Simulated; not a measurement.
Input (PBE0/def2-SVP):

Input:
```yaml
crystal:
  periodic: [false, false, false]
  atoms:
    - {symbol: Cs, position_ang: [-0.00000000, -0.00000000, -0.98648077]}
    - {symbol: Cl, position_ang: [0.00000000, 0.00000000, 3.19155545]}
basis:
  gaussian:
    orbitals: def2-SVP
hamiltonian:
  xc: {name: PBE0}
total_charge: 1
magnetization: {spin_polarized: true, initial_magnetization: 1}
```

Output:

```
Functional definition: PBE0
integrals: 0.02 GiB planned
382 factors; integrals over basis functions are off by at most 4.2e-4 eV
mean field: 0.15 GiB planned
mean field evaluation 1: about -13035.9580 eV, gradient 3.7e1 eV
mean field evaluation 2: about -12852.3675 eV, gradient 6.9e1 eV
mean field evaluation 4: about -13054.6391 eV, gradient 1.7e1 eV
mean field evaluation 8: about -13057.1693 eV, gradient 5.1e-2 eV
mean field evaluation 16: about -13057.1723 eV, gradient 2.0e-5 eV
mean field evaluation 32: about -13057.0335 eV, gradient 3.0e0 eV
mean field -13057.17225076 eV, -479.8422297462 hartree, gradient 1.7e-6 eV, S^2 0.752356; 1 other end points of the search recorded, 0 dependent functions left out
reference -13057.17231302 eV, -479.8422320342 hartree; 13, 12 occupied and 29, 30 virtual orbitals, 382 factors
Total energy: -13057.17231302 eV, -479.8422320342 hartree
```
